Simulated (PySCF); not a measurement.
In(H)(Cl)2(MeCN) (C2H4Cl2InN), SMILES CC#N.[Cl][InH][Cl] (of its parts, which are bonded in the computed structure), neutral, multiplicity 1.

The structure is a stationary point at PBE0-D3(BJ)/def2-SVP. The structure was generated by enumeration; whether it is a known compound was not checked. The def2 effective core potentials stand for the cores of In; spin–orbit coupling is left out.

Two levels are set side by side: PBE/def2-TZVP (PySCF) and M06-2X/def2-TZVP (PySCF). Same geometry, gas phase. Differences are taken from unrounded values.

```json
[
 {"quantity": "orbital gap (eV)", "PBE": "4.56"},
 {"quantity": "highest occupied level (eV)", "PBE": "-6.61"},
 {"quantity": "lowest empty level (eV)", "PBE": "-2.05"},
 {"quantity": "dipole moment (D)", "PBE": "8.17"},
 {"quantity": "mean polarisability (bohr³)", "PBE": "92.7"}
]
```

Problem. These are the PBE values. What does M06-2X give? (An estimate is asked for; the answer gives what the named calculation found.)

Solution. 
| quantity | M06-2X | PBE minus M06-2X |
|---|---|---|
| orbital gap (eV) | 9.16 | -4.60 |
| highest occupied level (eV) | -9.24 | 2.63 |
| lowest empty level (eV) | -0.08 | -1.97 |
| dipole moment (D) | 8.44 | -0.27 |
| mean polarisability (bohr³) | 86.5 | 6.2 |

Without exact exchange PBE keeps part of each electron's self-repulsion, which lifts occupied levels and narrows the gap. PBE's more diffuse valence density responds more strongly to a field. Differences between two approximate levels are no errors against the true value.

Rough cost on one machine, each run with all the roots and properties that it gave: M06-2X against PBE about 4 times.
